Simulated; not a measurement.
Consider the ligand exchange at the Al–N bond: `[AlH2][NH]C#C[SiH3]` + `O[Si](O)(O)O` → `O[Si](O)(O)[O][AlH2]` + `NC#C[SiH3]`.

Program: an electronic-structure code. Geometries: PBE0-D4/def2-TZVP. ΔE: electronic, gas phase. CCSD(T)/CBS adds triple-zeta CCSD(T) − MP2 to the extrapolated MP2 energy (def2 sets, frozen cores). This one scheme is used for every species. Each species was taken in one conformer, which may not be the lowest.

```tsv
species	CCSD(T)/CBS(def2) energy (Eh)
`[AlH2][NH]C#C[SiH3]`	-665.46726
`O[Si](O)(O)O`	-592.41321
`O[Si](O)(O)[O][AlH2]`	-835.07449
`NC#C[SiH3]`	-422.82576
```

(1) Work out ΔE.

(2) What do rigid-rotor, harmonic-oscillator terms from PBE0-D4/def2-TZVP frequencies (298.15 K, 1 bar) make of the CCSD(T)/CBS value? (Best estimate.)

Largest T1 diagnostic among the species: 0.014.

Answers

(1) ΔE = (-835.07449) + (-422.82576) − (-665.46726) − (-592.41321) = -0.01978 Eh = -51.9 kJ/mol.

(2) The program gave: ΔZPE = -0.3 kJ/mol, ΔH = -50.1 kJ/mol, ΔS = 33 J/(mol·K), ΔG = -59.8 kJ/mol. Modes under 50 cm⁻¹ make the entropy rough.

Leaving LDA and LC-ωPBE aside and taking each functional with its dispersion term where it has one, the values, not all of them listed here, spread over 14.3 kJ/mol, from BHLYP-D4 to revPBE-D4. From BLYP to BHLYP (50 % exact exchange), in def2-TZVPP and without D4, ΔE moves by −6.3 kJ/mol. In def2-TZVPP, CCSD(T) changes the Hartree–Fock value by +11.5 kJ/mol (the triples alone add +2.2 kJ/mol) and MP2 changes it by +12.6 kJ/mol.

Wall times of runs on species here (9 to 11 atoms): revPBE-D4/def2-TZVPP single point (4 runs), 2.2 to 3.7 s each; LC-wPBE/def2-TZVPP single point (4 runs), 2.8 to 7 s each; PBE0-D4/def2-TZVP relaxation (4 runs), 18 s to 3.8 min each; PBE0-D4/def2-TZVP vibrational analysis (4 runs), 2 to 6 min each. They ran on 2 to 4 threads of AMD EPYC or Arm Neoverse V1 (where recorded). Some hosts were shared, and the program was a development build.
